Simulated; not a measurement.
The numbers below are computed, except where a source is named.
All-electron atom: Au+ in [Kr] 4d10 4f14 5s2 5p5 5d10 5f1 (not the ground configuration).

Code: a radial shooting solver on a logarithmic mesh with Libxc functionals. Model: Dirac Kohn-Sham, LDA (Slater exchange, Perdew-Wang correlation), spin-unpolarised, spherical densities, finite nucleus; open shells are shared between the two j in proportion to 2j + 1; Fermi nuclear charge, rms radius 5.4371 fm.

Energy parts (eV):
total: -517838.09
kinetic: 594318.10
electron-nucleus: -1302625.43
Hartree: 200102.14
exchange-correlation: -9632.89

Orbitals (lengths in bohr, moments of r in powers of bohr; <r^-3> diverges for s and p1/2):
| orbital | occ. | eigenvalue (eV) | <r^4> | <r^-3> | <1/r> | <r^2> |
|---|---|---|---|---|---|---|
| 1s1/2 | 2 | -80567.19 | 4.261e-07 | - | 95.61 | 0.0003939 |
| 2s1/2 | 2 | -14223.87 | 0.00006204 | - | 23.50 | 0.005946 |
| 2p1/2 | 2 | -13649.78 | 0.00003681 | - | 23.48 | 0.004204 |
| 2p3/2 | 4 | -11816.19 | 0.00005702 | 20500 | 19.13 | 0.005392 |
| 3s1/2 | 2 | -3372.646 | 0.002259 | - | 8.625 | 0.03864 |
| 3p1/2 | 2 | -3112.746 | 0.001967 | - | 8.545 | 0.03520 |
| 3p3/2 | 4 | -2708.236 | 0.002715 | 4763 | 7.412 | 0.04163 |
| 3d3/2 | 4 | -2273.241 | 0.001800 | 832.3 | 7.312 | 0.03191 |
| 3d5/2 | 6 | -2186.217 | 0.001984 | 690.4 | 7.054 | 0.03366 |
| 4s1/2 | 2 | -747.7501 | 0.05082 | - | 3.653 | 0.1874 |
| 4p1/2 | 2 | -636.7197 | 0.05418 | - | 3.546 | 0.1910 |
| 4p3/2 | 4 | -539.4553 | 0.07429 | 1147 | 3.150 | 0.2239 |
| 4d3/2 | 4 | -356.9314 | 0.08879 | 179.8 | 2.948 | 0.2364 |
| 4d5/2 | 6 | -338.8086 | 0.09770 | 145.7 | 2.857 | 0.2481 |
| 4f5/2 | 6 | -104.4103 | 0.1792 | 30.35 | 2.484 | 0.2960 |
| 4f7/2 | 8 | -100.5865 | 0.1899 | 28.84 | 2.448 | 0.3044 |
| 5s1/2 | 2 | -128.4754 | 1.327 | - | 1.488 | 0.9561 |
| 5p1/2 | 1.66667 | -92.0522 | 1.880 | - | 1.364 | 1.119 |
| 5p3/2 | 3.33333 | -75.0507 | 2.746 | 197.0 | 1.218 | 1.348 |
| 5d3/2 | 4 | -26.0792 | 10.49 | 18.31 | 0.9085 | 2.445 |
| 5d5/2 | 6 | -24.2913 | 12.22 | 14.34 | 0.8737 | 2.631 |
| 5f5/2 | 0.428571 | -2.4936 | 9639 | 0.008671 | 0.1359 | 80.45 |
| 5f7/2 | 0.571429 | -2.4931 | 9651 | 0.008566 | 0.1358 | 80.51 |

The highest occupied level is 5f7/2 at -2.493 eV. The density falls to 0.001 e/bohr^3 at r = 3.59 bohr.

The calculation behind this took 0.18 s (wall time) on one thread (processor not recorded).
